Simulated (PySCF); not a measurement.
HS$_{2}$, charge -1, singlet, at a GFN2-xTB geometry (a state made from the parent by changing its charge) (in this run its highest filled SCF level lies above zero, so its values depend strongly on the basis, on diffuse functions most of all); BLYP/pcseg-1 in PySCF.

PySCF was given this input:
```python
from pyscf import gto, scf, dft

mol = gto.Mole()
mol.atom = '''
    S     0.94876560   -0.46405471   -0.02036612
    S    -0.84298599    0.49843737    0.01866237
    H    -1.69247382   -0.55012270    0.02725995
'''
mol.basis = 'pcseg-1'
mol.charge = -1
mol.verbose = 4
mol.build()

mf = dft.RKS(mol)
mf.xc = 'blyp'
mf.conv_tol_grad = 1e-7
mf.kernel()
```

Predict the main parts of the log of this PySCF run.


```
PySCF version 2.14.0

[INPUT] verbose = 4
[INPUT] num. atoms = 3
[INPUT] num. electrons = 34
[INPUT] charge = -1
[INPUT] spin (= nelec alpha-beta = 2S) = 0
[INPUT] symmetry False subgroup None
[INPUT] Mole.unit = angstrom
[INPUT] Symbol           X                Y                Z      unit          X                Y                Z       unit  Magmom
[INPUT]  1 S      0.948765600000  -0.464054710000  -0.020366120000 AA    1.792907140409  -0.876936308714  -0.038486389020 Bohr   0.0
[INPUT]  2 S     -0.842985990000   0.498437370000   0.018662370000 AA   -1.593012647945   0.941910119549   0.035266768135 Bohr   0.0
[INPUT]  3 H     -1.692473820000  -0.550122700000   0.027259950000 AA   -3.198311992796  -1.039581237906   0.051513839669 Bohr   0.0

nuclear repulsion = 76.0707399301236
number of shells = 8
number of NR pGTOs = 95
number of NR cGTOs = 41
basis = pcseg-1
ecp = {}

******** <class 'pyscf.dft.rks.RKS'> ********
method = RKS
initial guess = minao
damping factor = 0
level_shift factor = 0
DIIS = <class 'pyscf.scf.diis.CDIIS'>
diis_start_cycle = 1
diis_space = 8
diis_damp = 0
SCF conv_tol = 1e-09
SCF conv_tol_grad = 1e-07
SCF max_cycles = 50
direct_scf = True
direct_scf_tol = 1e-13
XC library pyscf.dft.libxc version 7.1.2
    S. Lehtola, C. Steigemann, M. J. T. Oliveira, and M. A. L. Marques,  SoftwareX 7, 1–5 (2018)
XC functionals = blyp
    A. D. Becke,  Phys. Rev. A 38, 3098 (1988)
    C. Lee, W. Yang, and R. G. Parr,  Phys. Rev. B 37, 785 (1988)
    B. Miehlich, A. Savin, H. Stoll, and H. Preuss,  Chem. Phys. Lett. 157, 200 (1989)
radial grids:
    Treutler-Ahlrichs [JCP 102, 346 (1995); DOI:10.1063/1.469408] (M4) radial grids

becke partition: Becke, JCP 88, 2547 (1988); DOI:10.1063/1.454033
pruning grids: <function nwchem_prune>
grids dens level: 3
symmetrized grids: False
atomic radii adjust function: <function treutler_atomic_radii_adjust>
small_rho_cutoff = 0
Initial guess from minao.
tot grids = 47568
init E= -797.036373591254
  HOMO = -0.215058504975464  LUMO = -0.080082260468008  gap/eV = 3.67289
cycle= 1 E= -796.92699575221  delta_E= 0.109  |g|= 0.376  |ddm|= 2.14
  HOMO = 0.165280572572  LUMO = 0.190847467581914  gap/eV = 0.69571
cycle= 2 E= -796.794851113317  delta_E= 0.132  |g|= 0.699  |ddm|= 2.96
  HOMO = 0.0796922519714842  LUMO = 0.179249812978941  gap/eV = 2.70910
cycle= 3 E= -796.985299600037  delta_E= -0.19  |g|= 0.103  |ddm|= 2.27
  HOMO = 0.0726180233103717  LUMO = 0.169661771157868  gap/eV = 2.64069
cycle= 4 E= -796.988565061388  delta_E= -0.00327  |g|= 0.0457  |ddm|= 0.257
  HOMO = 0.0724826684522415  LUMO = 0.170624991492899  gap/eV = 2.67059
cycle= 5 E= -796.989240932558  delta_E= -0.000676  |g|= 0.0107  |ddm|= 0.0781
  HOMO = 0.0726716529052114  LUMO = 0.170939836121182  gap/eV = 2.67401
cycle= 6 E= -796.989279370972  delta_E= -3.84e-05  |g|= 0.0013  |ddm|= 0.0166
  HOMO = 0.0726195263060982  LUMO = 0.170927139453985  gap/eV = 2.67509
cycle= 7 E= -796.989280015036  delta_E= -6.44e-07  |g|= 0.000247  |ddm|= 0.0031
  HOMO = 0.0726090574486067  LUMO = 0.170928989156333  gap/eV = 2.67542
cycle= 8 E= -796.989280034933  delta_E= -1.99e-08  |g|= 6.99e-05  |ddm|= 0.000544
  HOMO = 0.072603034228325  LUMO = 0.170921884442337  gap/eV = 2.67539
cycle= 9 E= -796.989280036682  delta_E= -1.75e-09  |g|= 1.18e-05  |ddm|= 0.000134
  HOMO = 0.0726022015853709  LUMO = 0.170921831639144  gap/eV = 2.67541
cycle= 10 E= -796.989280036736  delta_E= -5.37e-11  |g|= 2.56e-06  |ddm|= 3.53e-05
  HOMO = 0.0726022861860014  LUMO = 0.170921873194761  gap/eV = 2.67541
cycle= 11 E= -796.989280036741  delta_E= -4.77e-12  |g|= 1.55e-07  |ddm|= 6.88e-06
  HOMO = 0.0726022940593576  LUMO = 0.170921880521704  gap/eV = 2.67541
cycle= 12 E= -796.989280036738  delta_E= 2.96e-12  |g|= 1.71e-08  |ddm|= 3.06e-07
  HOMO = 0.0726022956762598  LUMO = 0.170921880970217  gap/eV = 2.67541
Extra cycle  E= -796.989280036735  delta_E= 2.96e-12  |g|= 1.3e-08  |ddm|= 5.58e-08
converged SCF energy = -796.989280036735
```
